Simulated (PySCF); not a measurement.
Here is a job for PySCF.
```python
from pyscf import gto, scf, dft

mol = gto.M(
    atom='''
C     2.72391810    0.61849359   -0.04828470
O     1.46799295    0.22528122    0.43744296
C     0.73171646   -0.53298279   -0.49139705
C    -0.66329302   -0.78508739    0.06805032
O    -1.49517989    0.29843247   -0.26923304
C    -2.76725385    0.21630168    0.31640991
H     3.34489932   -0.25195343   -0.29834656
H     3.20104761    1.18758433    0.74676361
H     2.62728334    1.24803258   -0.94164979
H     1.24064897   -1.49173030   -0.68129414
H     0.63663919    0.00913888   -1.44304535
H    -1.07400645   -1.71837604   -0.34974959
H    -0.59087972   -0.89062330    1.15992421
H    -3.29594577   -0.69105971   -0.00453680
H    -2.70325538    0.21544940    1.41170086
H    -3.31946172    1.09347742   -0.01411672
''',
    basis='6-31g',
    verbose=4,
)

mf = dft.RKS(mol)
mf.xc = 'b3lyp'
mf.kernel()
```

Q: What Mulliken (on the basis functions themselves) charges in atom order does PySCF with B3LYP/6-31G give?

A: C1 -0.15, O2 -0.51, C3 0.00, C4 0.00, O5 -0.51, C6 -0.15, H7 0.12, H8 0.16, H9 0.13, H10 0.11, H11 0.14, H12 0.11, H13 0.14, H14 0.12, H15 0.13, H16 0.16

Q: Predict the HOMO-LUMO gap from B3LYP/6-31G.

A: 9.10 eV

Q: What is the computed HOMO energy (B3LYP/6-31G)?

A: -6.62 eV

Q: Give the total energy at the level B3LYP/6-31G.

A: -308.7527 Eh

Q: What number of basis functions does B3LYP/6-31G give?

A: 74

Q: Roughly what does it cost on one core?

A: around 11 core-seconds (rough).
